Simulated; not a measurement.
Cost and result for the atomization energy of `[F][Al]1[CH2][GeH2]1` (8 atoms, 8 bonds).

```xyz
8

F     1.251    0.474    2.823
Al    0.521    0.202    1.375
C     0.795    0.230   -0.520
Ge   -1.165   -0.365   -0.162
H     0.871    1.166   -1.076
H     1.394   -0.533   -1.020
H    -2.202    0.611   -0.744
H    -1.465   -1.784   -0.676
```

Total charge 0; spin multiplicity 1. Correlated methods include outer-core shells of Ge, which these sets cover unevenly. Scalar relativity is left out up to krypton. Geometry: relaxed with PBE0-D4/def2-TZVP. Program: an electronic-structure code. All runs use 2 threads of an INTEL XEON PLATINUM 8581C on a shared host. Times are those of one run each, without the atoms' runs, and a repeat can differ threefold. Electronic energies, without spin–orbit coupling; frozen cores. CCSD(T)/CBS adds CCSD(T) − MP2 in def2-TZVPP to the MP2 limit, and its time is that of the two runs behind it. T1 = 0.013. With those shells the extrapolation isn't a true limit. HSE06 is the plane-wave form, built on full-range PBE exchange.

CCSD(T)/CBS is a level of theory with its own doubt, some kJ/mol a heavy atom from the limit and from the frozen cores, so smaller differences don't rank the functionals.

```json
{"level": "LDA (SPW92)/def2-TZVPP", "functions": "208", "wall time": "0.9 s", "atomization (kcal/mol)": "705.9", "difference from CCSD(T)/CBS": "84.3", "per bond": "10.5"}
{"level": "BLYP-D4/def2-TZVPP", "functions": "208", "wall time": "1.5 s", "atomization (kcal/mol)": "610.3", "difference from CCSD(T)/CBS": "-11.3", "per bond": "-1.4"}
{"level": "PBE-D4/def2-TZVPP (with forces)", "functions": "208", "wall time": "1.9 s", "atomization (kcal/mol)": "624.3", "difference from CCSD(T)/CBS": "2.7", "per bond": "0.3"}
{"level": "PBE0-D4/def2-TZVPP", "functions": "208", "wall time": "2.4 s", "atomization (kcal/mol)": "614.1", "difference from CCSD(T)/CBS": "-7.5", "per bond": "-0.9"}
{"level": "HSE06-D4/def2-TZVPP", "functions": "208", "wall time": "2.7 s", "atomization (kcal/mol)": "614.3", "difference from CCSD(T)/CBS": "-7.3", "per bond": "-0.9"}
{"level": "CAM-B3LYP-D4/def2-TZVPP", "functions": "208", "wall time": "3 s", "atomization (kcal/mol)": "616.2", "difference from CCSD(T)/CBS": "-5.4", "per bond": "-0.7"}
{"level": "CCSD(T)/def2-SVP", "functions": "98", "wall time": "3.5 s", "atomization (kcal/mol)": "579.9", "difference from CCSD(T)/CBS": "-41.7", "per bond": "-5.2"}
{"level": "r2SCANh-D4/def2-TZVPP", "functions": "208", "wall time": "3.6 s", "atomization (kcal/mol)": "618.1", "difference from CCSD(T)/CBS": "-3.5", "per bond": "-0.4"}
{"level": "B2PLYP/def2-TZVPP", "functions": "208", "wall time": "4.2 s", "atomization (kcal/mol)": "609.4", "difference from CCSD(T)/CBS": "-12.2", "per bond": "-1.5"}
{"level": "B97M-V/def2-TZVPP", "functions": "208", "wall time": "6 s", "atomization (kcal/mol)": "625.4", "difference from CCSD(T)/CBS": "3.8", "per bond": "0.5"}
{"level": "MP2/def2-QZVPP", "functions": "393", "wall time": "20 s", "atomization (kcal/mol)": "625.4", "difference from CCSD(T)/CBS": "3.8", "per bond": "0.5"}
{"level": "CCSD(T)/def2-TZVPP", "functions": "208", "wall time": "58 s", "atomization (kcal/mol)": "606.1", "difference from CCSD(T)/CBS": "-15.5", "per bond": "-1.9"}
{"level": "CCSD(T)/CBS(def2)", "functions": "–", "wall time": "78 s", "atomization (kcal/mol)": "621.6", "difference from CCSD(T)/CBS": "0.0", "per bond": "0.0"}
```

The D4 term adds +5.8 kcal/mol with B3LYP and +3.0 kcal/mol with PBE0; it sums over pairs of atoms, weighted by their polarisabilities, and B3LYP, whose exchange is more repulsive, gets the larger term. At CCSD(T), def2-SVP lies −41.6 kcal/mol from the extrapolated value and def2-TZVPP −15.4 kcal/mol: correlation converges slowly with the basis, and small sets miss more of it in the bonded molecule than in its fragments. From PBE to PBE0 (25 % exact exchange), in def2-TZVPP and without D4, the atomization energy moves by −9.7 kcal/mol: exact exchange takes away binding that semilocal exchange gives to molecules.

B3LYP here is the variant with VWN-RPA as its local correlation; programs differ in this.

For some Ge, Se and Sn compounds the MP2-based and the directly extrapolated limit differ by 10 to 25 kJ/mol.

Hardware used for the timed runs behind this: 2 threads of Intel Xeon Platinum 8581C (where recorded). Some machines were shared with other jobs. The program was a development build.
